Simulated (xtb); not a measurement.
xtb input (GFN2-xTB):

```bash
xtb mol.xyz --gfn 2 --sp --chrg 0 --uhf 0
```
mol.xyz:
```
20

C     -3.67279632    -0.44753120    -0.22472465
C     -2.36613876    -0.84334667     0.45638705
C     -1.13389001    -0.29300734    -0.25733472
C      0.17131245    -0.68832842     0.42369164
C      1.43255253    -0.20026022    -0.26919111
C      2.70657353    -0.73083982     0.35765880
Cl     1.48862657     1.62970740    -0.25028828
H     -3.70868128    -0.81897939    -1.25173851
H     -3.78084869     0.63890206    -0.26351399
H     -4.53785783    -0.85006844     0.30523518
H     -2.29760709    -1.93493304     0.51191569
H     -2.36994001    -0.48597446     1.49125536
H     -1.19907876     0.79631159    -0.30989176
H     -1.12427509    -0.65129596    -1.29301619
H      0.23845696    -1.78187802     0.46783564
H      0.17892278    -0.33461530     1.45890862
H      1.39781652    -0.44734165    -1.33000185
H      3.58772860    -0.34791648    -0.15517688
H      2.76711298    -0.44529122     1.40861892
H      2.71591856    -1.82206323     0.29554859
```

Output:

```
           -------------------------------------------------
          |                Calculation Setup                |
           -------------------------------------------------

           -------------------------------------------------
          |                 G F N 2 - x T B                 |
           -------------------------------------------------

        Reference                      10.1021/acs.jctc.8b01176
      * Hamiltonian:
        H0-scaling (s, p, d)           1.850000    2.230000    2.230000
        zeta-weighting                 0.500000
      * Dispersion:
        s8                             2.700000
        a1                             0.520000
        a2                             5.000000
        s9                             5.000000
      * Repulsion:
        kExp                           1.500000    1.000000
        rExp                           1.000000
      * Coulomb:
        alpha                          2.000000
        third order                    shell-resolved
        anisotropic                    true
        a3                             3.000000
        a5                             4.000000
        cn-shift                       1.200000
        cn-exp                         4.000000
        max-rad                        5.000000

          ...................................................
          :                      SETUP                      :
          :.................................................:
          :  # basis functions                  47          :
          :  # atomic orbitals                  46          :
          :  # shells                           28          :
          :  # electrons                        44          :
          :  max. iterations                   250          :
          :  Hamiltonian                  GFN2-xTB          :
          :  restarted?                      false          :
          :  GBSA solvation                  false          :
          :  PC potential                    false          :
          :  electronic temp.          300.0000000     K    :
          :  accuracy                    1.0000000          :
          :  -> integral cutoff          0.2500000E+02      :
          :  -> integral neglect         0.1000000E-07      :
          :  -> SCF convergence          0.1000000E-05 Eh   :
          :  -> wf. convergence          0.1000000E-03 e    :
          :  Broyden damping             0.4000000          :
          :  net charge                          0          :
          :  unpaired electrons                  0          :
          ...................................................

 iter      E             dE          RMSdq      gap      omega  full diag
   1    -24.2545210 -0.242545E+02  0.319E+00    7.20       0.0  T
   2    -24.3242925 -0.697715E-01  0.190E+00    6.44       1.0  T
   3    -24.3267539 -0.246138E-02  0.977E-01    6.65       1.0  T
   4    -24.3271706 -0.416742E-03  0.245E-01    6.51       1.0  T
   5    -24.3275540 -0.383359E-03  0.716E-02    6.56       1.0  T
   6    -24.3275599 -0.595625E-05  0.274E-02    6.55       1.0  T
   7    -24.3275629 -0.299462E-05  0.193E-02    6.55       1.2  T
   8    -24.3275656 -0.267629E-05  0.114E-02    6.54       2.0  T
   9    -24.3275669 -0.128691E-05  0.438E-03    6.54       5.1  T
  10    -24.3275670 -0.111781E-06  0.765E-04    6.53      29.2  T
  11    -24.3275670 -0.186489E-08  0.458E-04    6.53      48.8  T

   *** convergence criteria satisfied after 11 iterations ***

         #    Occupation            Energy/Eh            Energy/eV
      -------------------------------------------------------------
         1        2.0000           -1.0407808             -28.3211
       ...           ...                  ...                  ...
        16        2.0000           -0.4589723             -12.4893
        17        2.0000           -0.4432602             -12.0617
        18        2.0000           -0.4417728             -12.0213
        19        2.0000           -0.4362763             -11.8717
        20        2.0000           -0.4246832             -11.5562
        21        2.0000           -0.4052877             -11.0284
        22        2.0000           -0.4039877             -10.9931 (HOMO)
        23                         -0.1638742              -4.4592 (LUMO)
        24                          0.0241361               0.6568
        25                          0.0273868               0.7452
        26                          0.0374196               1.0182
        27                          0.0376871               1.0255
       ...                                ...                  ...
        46                          0.2992160               8.1421
      -------------------------------------------------------------
                  HL-Gap            0.2401134 Eh            6.5338 eV
             Fermi-level           -0.2839309 Eh           -7.7262 eV

 SCC (total)                   0 d,  0 h,  0 min,  0.010 sec
 SCC setup                      ...        0 min,  0.000 sec (  0.967%)
 Dispersion                     ...        0 min,  0.000 sec (  1.171%)
 classical contributions        ...        0 min,  0.000 sec (  0.305%)
 integral evaluation            ...        0 min,  0.001 sec ( 14.514%)
 iterations                     ...        0 min,  0.005 sec ( 48.605%)
 molecular gradient             ...        0 min,  0.003 sec ( 33.235%)
 printout                       ...        0 min,  0.000 sec (  1.049%)

         :::::::::::::::::::::::::::::::::::::::::::::::::::::
         ::                     SUMMARY                     ::
         :::::::::::::::::::::::::::::::::::::::::::::::::::::
         :: total energy             -24.039964872662 Eh    ::
         :: gradient norm              0.021146015383 Eh/a0 ::
         :: HOMO-LUMO gap              6.533819543630 eV    ::
         ::.................................................::
         :: SCC energy               -24.327564038801 Eh    ::
         :: -> isotropic ES            0.009496369872 Eh    ::
         :: -> anisotropic ES          0.004186553145 Eh    ::
         :: -> anisotropic XC          0.012825994719 Eh    ::
         :: -> dispersion             -0.012353786328 Eh    ::
         :: repulsion energy           0.287599166139 Eh    ::
         :: add. restraining           0.000000000000 Eh    ::
         :: total charge              -0.000000000000 e     ::
         :::::::::::::::::::::::::::::::::::::::::::::::::::::

           -------------------------------------------------
          |                Property Printout                |
           -------------------------------------------------

    * Orbital Energies and Occupations

         #    Occupation            Energy/Eh            Energy/eV
      -------------------------------------------------------------
         1        2.0000           -1.0407808             -28.3211
       ...           ...                  ...                  ...
        10        2.0000           -0.5117649             -13.9258
        11        2.0000           -0.5084785             -13.8364
        12        2.0000           -0.4854722             -13.2104
        13        2.0000           -0.4829350             -13.1413
        14        2.0000           -0.4753591             -12.9352
        15        2.0000           -0.4592257             -12.4962
        16        2.0000           -0.4589723             -12.4893
        17        2.0000           -0.4432602             -12.0617
        18        2.0000           -0.4417728             -12.0213
        19        2.0000           -0.4362763             -11.8717
        20        2.0000           -0.4246832             -11.5562
        21        2.0000           -0.4052877             -11.0284
        22        2.0000           -0.4039877             -10.9931 (HOMO)
        23                         -0.1638742              -4.4592 (LUMO)
        24                          0.0241361               0.6568
        25                          0.0273868               0.7452
        26                          0.0374196               1.0182
        27                          0.0376871               1.0255
        28                          0.0432807               1.1777
        29                          0.0875007               2.3810
        30                          0.1130105               3.0752
        31                          0.1206889               3.2841
        32                          0.1323380               3.6011
        33                          0.1399282               3.8076
       ...                                ...                  ...
        46                          0.2992160               8.1421
      -------------------------------------------------------------
                  HL-Gap            0.2401134 Eh            6.5338 eV
             Fermi-level           -0.2839309 Eh           -7.7262 eV

     #   Z          covCN         q      C6AA      α(0)
     1   6 C        3.750    -0.101    22.497     6.765
     2   6 C        3.800    -0.052    21.504     6.603
     3   6 C        3.801    -0.059    21.630     6.622
     4   6 C        3.825    -0.064    21.708     6.630
     5   6 C        3.760     0.073    19.413     6.281
     6   6 C        3.780    -0.112    22.663     6.782
     7  17 Cl       0.933    -0.236   106.616    15.797
     8   1 H        0.924     0.033     2.538     2.491
     9   1 H        0.924     0.036     2.509     2.477
    10   1 H        0.924     0.034     2.526     2.486
    11   1 H        0.924     0.028     2.612     2.527
    12   1 H        0.924     0.031     2.567     2.506
    13   1 H        0.924     0.047     2.361     2.403
    14   1 H        0.924     0.032     2.558     2.501
    15   1 H        0.924     0.043     2.411     2.428
    16   1 H        0.924     0.050     2.321     2.382
    17   1 H        0.925     0.054     2.268     2.355
    18   1 H        0.925     0.057     2.231     2.336
    19   1 H        0.924     0.056     2.243     2.342
    20   1 H        0.924     0.049     2.337     2.391

 Mol. C6AA /au·bohr⁶  :       3402.095075
 Mol. C8AA /au·bohr⁸  :      82067.722437
 Mol. α(0) /au        :         87.103863

Wiberg/Mayer (AO) data.
largest (>0.10) Wiberg bond orders for each atom

 ---------------------------------------------------------------------------
     #   Z sym  total        # sym  WBO       # sym  WBO       # sym  WBO
 ---------------------------------------------------------------------------
     1   6 C    3.996 --     2 C    1.020     8 H    0.988     9 H    0.988
                            10 H    0.987
     2   6 C    3.997 --     1 C    1.020     3 C    1.008    11 H    0.978
                            12 H    0.978
     3   6 C    3.995 --     2 C    1.008     4 C    1.007    14 H    0.976
                            13 H    0.975
     4   6 C    3.994 --     5 C    1.009     3 C    1.007    16 H    0.973
                            15 H    0.965
     5   6 C    3.935 --     6 C    1.021     4 C    1.009    17 H    0.971
                             7 Cl   0.911
     6   6 C    3.992 --     5 C    1.021    19 H    0.984    18 H    0.984
                            20 H    0.977
     7  17 Cl   0.977 --     5 C    0.911
     8   1 H    0.999 --     1 C    0.988
     9   1 H    0.999 --     1 C    0.988
    10   1 H    0.998 --     1 C    0.987
    11   1 H    0.999 --     2 C    0.978
    12   1 H    0.999 --     2 C    0.978
    13   1 H    0.998 --     3 C    0.975
    14   1 H    0.999 --     3 C    0.976
    15   1 H    0.998 --     4 C    0.965
    16   1 H    0.998 --     4 C    0.973
    17   1 H    0.997 --     5 C    0.971
    18   1 H    0.996 --     6 C    0.984
    19   1 H    0.997 --     6 C    0.984
Note: The following floating-point exceptions are signalling: IEEE_UNDERFLOW_FLAG IEEE_DENORMAL
normal termination of xtb
    20   1 H    0.998 --     6 C    0.977
 ---------------------------------------------------------------------------

Topologies differ in total number of bonds
Writing topology from bond orders to xtbtopo.mol

molecular dipole:
                 x           y           z       tot (Debye)
 q only:       -0.109      -0.955       0.107
   full:       -0.072      -0.920       0.064       2.351
molecular quadrupole (traceless):
                xx          xy          yy          xz          yz          zz
 q only:        2.492      -4.292      -3.100       0.583       0.275       0.609
  q+dip:        0.895      -3.931      -2.717       0.031       0.937       1.822
   full:        1.257      -3.987      -2.254       0.201       0.621       0.998

           -------------------------------------------------
          | TOTAL ENERGY              -24.039964872662 Eh   |
          | GRADIENT NORM               0.021146015383 Eh/α |
          | HOMO-LUMO GAP               6.533819543630 eV   |
           -------------------------------------------------

------------------------------------------------------------------------
------------------------------------------------------------------------
 total:
 SCF:
```
